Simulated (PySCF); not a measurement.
From a computed spectrum to the compound

A species of 5 atoms with charge 0 has these harmonic modes (PBE0, small Gaussian bases with core potentials, PySCF 2.14.0):

| cm⁻¹ | km/mol | symmetry |
| --- | --- | --- |
| 28 | 20.0 | a1 |
| 82 | 6.3 | b2 |
| 83 | 10.5 | b1 |
| 94 | 0.0 | a2 |
| 126 | 5.3 | a1 |
| 311 | 137.0 | b2 |
| 312 | 32.5 | a1 |
| 2267 | 49.4 | b2 |
| 2267 | 8.2 | a1 |

(1) Which species is it, and in which structure?

Answers

(1) Nd(CN)2 (singlet in the valence; each metal's 4f electrons, 4 of them, lie in its core potential, out of spins and levels):
```xyz
5

Nd    0.0000    0.0000   -0.3348
C     2.3168    0.0000    0.7618
N     3.4504    0.0000    1.0436
C    -2.3168    0.0000    0.7618
N    -3.4504    0.0000    1.0436
```
Ideal gas at 298.15 K and 1 bar: S = 395.2 J/(mol K), Cp = 88.1 J/(mol K), H − H(0 K) = 22.2 kJ/mol (rigid rotor, harmonic modes, spin degeneracy alone, that of the 4f electrons in the core included; the modes under 60 cm⁻¹ make these uncertain). An lcecp potential fixes the number of 4f electrons, so in runs with it no electron can move into or out of that shell; real Nd(II) is rare or takes another configuration.
 The answer isn't unique; the calculation gave this one.

Run time: the PySCF run behind this (5 atoms in its input) took 35 s on 2 threads of Arm Neoverse V1. The host was shared, so the time is rough.
